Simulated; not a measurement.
Reactions of `COB(O)O[SiH3]`.

Computed with an electronic-structure code on PBE0-D4/def2-TZVP structures; ΔE is electronic, products minus reactants. CCSD(T)/CBS is the MP2 limit (def2-TZVPP, def2-QZVPP) plus CCSD(T) − MP2 in def2-TZVPP, frozen cores. This one scheme is used for every species. Functionals use def2-TZVPP. Elements past krypton have def2 core potentials. For Br, Ga, Ge, Sn outer-core shells are correlated without core-valence functions, which leaves a few kJ/mol of doubt a bond. Scalar relativity is left out up to krypton. One conformer a species, not always the lowest.

```
                                                                         reaction  HF/CBS(def2) (kcal/mol)  ωB97X-V (kcal/mol)  MP2/CBS(def2) (kcal/mol)  B2PLYP (kcal/mol)
                              `COB(O)O[SiH3]` + `BOCO` → `OCOB[SiH3]` + `COB(O)O`                     30.7                23.1                      25.8               25.2
                `COB(O)O[SiH3]` + `CO[SiH](N)O` → `CO[SiH](N)O[SiH3]` + `COB(O)O`                     -8.0                -7.2                      -7.2               -7.1
                                   `COB(O)O[SiH3]` + HCl → `COB(O)Cl` + `O[SiH3]`                     10.0                 7.1                       6.1                7.1
             `COB(O)O[SiH3]` + `[NH2][Sn][OH]` → `COB(O)O` + `[NH2][Sn][O][SiH3]`                     -8.9                -7.9                      -8.4               -8.1
                            `COB(O)O[SiH3]` + `C=C=C` → `C=C=C[SiH3]` + `COB(O)O`                     19.0                15.2                      14.8               15.5
   `COB(O)O[SiH3]` + `F[SiH]1[O][GeH2]1` → `F[Si]1([SiH3])[O][GeH2]1` + `COB(O)O`                     23.7                16.9                      18.8               18.0
                          `COB(O)O[SiH3]` + `NC(N)O` → `COC(N)N` + `OB(O)O[SiH3]`                     -6.6                -6.7                      -6.7               -6.6
                                 `COB(O)O[SiH3]` + `CC` → `CCB(O)O[SiH3]` + CH₃OH                     31.7                27.5                      27.2               28.8
                 `COB(O)O[SiH3]` + `F[SiH](F)Cl` → `COBO` + `F[Si](F)(Cl)O[SiH3]`                     -6.5                -4.4                      -5.3               -4.9
`COB(O)O[SiH3]` + `[CH3][Ga]([SH])[Br]` → `OB(Br)O[SiH3]` + `C[O][Ga]([CH3])[SH]`                     34.1                28.1                      26.6               28.3
```

(1) Give the CCSD(T)/CBS values in the same order. (An estimate is asked.)

Largest T1 diagnostic: 0.017, for `[NH2][Sn][OH]`.

## Answers

(1) The calculation gave: 23.9, -7.1, 7.6, -8.2, 15.5, 17.3, -6.5, 27.3, -4.9, 27.6 kcal/mol.

Wall times of runs on species here (2 to 15 atoms): PBE0-D4/def2-TZVPP single point (27 runs), 0.2 to 22 s each on 2 to 4 threads, plus one NVIDIA H100 GPU for 4 of the runs; MP2/def2-QZVPP single point (21 runs), 3.4 to 39 s each on 2 to 4 threads, plus one NVIDIA H100 GPU for 4 of the runs; CCSD(T)/def2-TZVPP single point (27 runs), 0.25 s to 4.2 min each on 2 to 4 threads, plus one NVIDIA H100 GPU for 6 of the runs; CCSD(T)/def2-QZVPP single point (6 runs), 0.95 s to 5.4 min each on 2 to 4 threads, plus one NVIDIA H100 GPU for 2 of the runs. They ran on various AMD EPYC, Arm Neoverse and Intel Xeon processors (where recorded). Some hosts and some GPUs were shared, and the program was a development build.
